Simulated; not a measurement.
Reactions of `C[SiH2][GeH2][Cl]`.

Calculated with an electronic-structure code (gas phase, PBE0-D4/def2-TZVP geometries, no zero-point term in ΔE). CCSD(T)/CBS adds triple-zeta CCSD(T) − MP2 to the extrapolated MP2 energy (def2 sets, frozen cores). This one scheme is used for every species, atoms too. For atomizations the MP2-based limit and the directly extrapolated one differ by several kJ/mol either way, and by 10 to 25 for some Ge, Se and Sn compounds, so smaller differences from it don't rank the levels. Open shells (•) are unrestricted, without spin–orbit coupling. Spin–orbit coupling would lower the free atoms: a little for C, Cl, Si; clearly for Ge. Bonds to Ge are less sure, by a few kJ/mol each and by 10 to 20 or more in all where they break to atoms, as the def2 sets lack core-valence functions. Scalar relativity is left out up to krypton. One conformer a species, not always the lowest.

Task: Order these by ΔE at CCSD(T)/CBS, lowest first. (An estimate is asked.)
A. `C[SiH2][GeH2][Cl]` + H₂S → `C[SiH2][GeH2][SH]` + HCl
B. `C[SiH2][GeH2][Cl]` + H₂O → `C[SiH2]O` + `[Cl][GeH3]`
C. `C[SiH2][GeH2][Cl]` → `[CH3][GeH2][Cl]` + `[SiH2]`
D. `C[SiH2][GeH2][Cl]` + `C=C(O)S` → `C=C(O)SC` + `[SiH3][GeH2][Cl]`
E. `C[SiH2][GeH2][Cl]` + `N[SiH2]F` → `C[SiH2]N[SiH2]F` + `[Cl][GeH3]`
F. `C[SiH2][GeH2][Cl]` → C• + Cl• + Ge• + 7 H• + Si•
G. `C[SiH2][GeH2][Cl]` + `S[SiH](Cl)Cl` → `C[SiH2]S[SiH](Cl)Cl` + `[Cl][GeH3]`
H. `C[SiH2][GeH2][Cl]` + `N[SiH](Cl)Cl` → `[Cl][GeH2][NH][SiH](Cl)Cl` + `C[SiH3]`

Result: B (-66.6 kJ/mol), G (-52.2 kJ/mol), E (-37.4 kJ/mol), H (-4.6 kJ/mol), A (+25.4 kJ/mol), D (+46.1 kJ/mol), C (+257.0 kJ/mol), F (+3465.7 kJ/mol).

Largest T1 diagnostic: 0.014, for `[SiH2]`.

Wall-clock times of runs on species here (2 to 13 atoms): PBE0-D4/def2-TZVP relaxation (19 runs), 0.6 to 46 s each on 2 to 4 threads, plus one NVIDIA H100 GPU for 2 of the runs; PBE0-D4/def2-TZVP vibrational analysis (15 runs), 0.8 s to 3.4 min each on 2 to 4 threads. They ran on various AMD EPYC, Arm Neoverse and Intel Xeon processors (where recorded). Some hosts and some GPUs were shared, and the program was a development build.
